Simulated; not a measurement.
Task: The mean radii <r> (bohr) of the occupied orbitals of an atom or ion are listed with their occupations. Method: scalar-relativistic Kohn-Sham, PBE, spin-unpolarised, spherical densities, point nucleus; computed with a radial shooting solver on a logarithmic mesh with Libxc functionals.

orbital  occ.      <r>
1s          2  0.01196
2s          2  0.05014
2p          6  0.04802
3s          2   0.1280
3p          6   0.1335
3d         10   0.1214
4s          2   0.2542
4p          4   0.2690

Name the element and its charge.

Result: Z = 100, fermium, charge +66: Fm66+ in [Ar] 3d10 4s2 4p4. The 1s radius gives Z: for a bare nucleus <r> = (2 gamma + 1)/(2Z) with gamma = sqrt(1 - (Z/c)^2), 0.01184 bohr for Z = 100, and screening makes it slightly larger (0.01196 here). The occupations add up to 34, and the charge is Z minus that.

Time and hardware: the calculation behind this took 0.1 s on one thread (processor not recorded).
